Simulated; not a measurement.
Results of a calculation; reference values are marked as such.
Ni V, 24 electrons, occupied as [Ar] 3d6. Code: a radial shooting solver on a logarithmic mesh with Libxc functionals. Model: non-relativistic Kohn-Sham, PBE, spin-unpolarised, spherical densities, point nucleus.

Local quantities along the radius. ELF = 1/(1 + alpha^2) is the electron localisation function; alpha = (tau - tau_W)/tau_unif compares the Pauli kinetic energy density with that of the uniform gas.

r (bohr)	ELF	alpha
0.00303	1.000	0.01648
0.003444	1.000	0.01700
0.003946	1.000	0.01766
0.004485	1.000	0.01839
0.005097	1.000	0.01926
0.005839	1.000	0.02038
0.006637	1.000	0.02165
0.007604	0.999	0.02330
0.008642	0.999	0.02521
0.009901	0.999	0.02775
0.01125	0.999	0.03076
0.01279	0.999	0.03459
0.01465	0.998	0.03988
0.01665	0.998	0.04648
0.01908	0.997	0.05595
0.02169	0.995	0.06825
0.02484	0.993	0.08677
0.02824	0.988	0.1120
0.03209	0.978	0.1492
0.03677	0.958	0.2096
0.04179	0.919	0.2978
0.04788	0.835	0.4440
0.05441	0.701	0.6525
0.06234	0.520	0.9612
0.07085	0.374	1.294
0.08053	0.295	1.546
0.09226	0.290	1.564
0.1049	0.358	1.339
0.1201	0.494	1.011
0.1365	0.637	0.7544
0.1564	0.749	0.5785
0.1778	0.804	0.4940
0.2021	0.814	0.4776
0.2315	0.768	0.5494
0.2631	0.635	0.7581
0.3015	0.395	1.237
0.3426	0.223	1.865
0.3925	0.190	2.066
0.4461	0.292	1.557
0.5071	0.499	1.002
0.5809	0.684	0.6794
0.6603	0.765	0.5545
0.7564	0.784	0.5254
0.8597	0.758	0.5655
0.985	0.682	0.6830
1.119	0.556	0.8939
1.272	0.385	1.265
1.458	0.206	1.965
1.657	0.092	3.138
1.898	0.033	5.400
2.157	0.011	9.406
2.472	0.003	18.09
2.809	0.001	36.59
3.193	0.000	83.13
3.658	0.000	233.2
4.157	0.000	736.5

On this mesh the ELF has minima near r = 0.092, 0.39 bohr, which separate the shells, and maxima near 0.20 (0.81), 0.76 (0.78).

Cost: the calculation behind this needed 0.11 s (wall time) on one thread (processor not recorded).
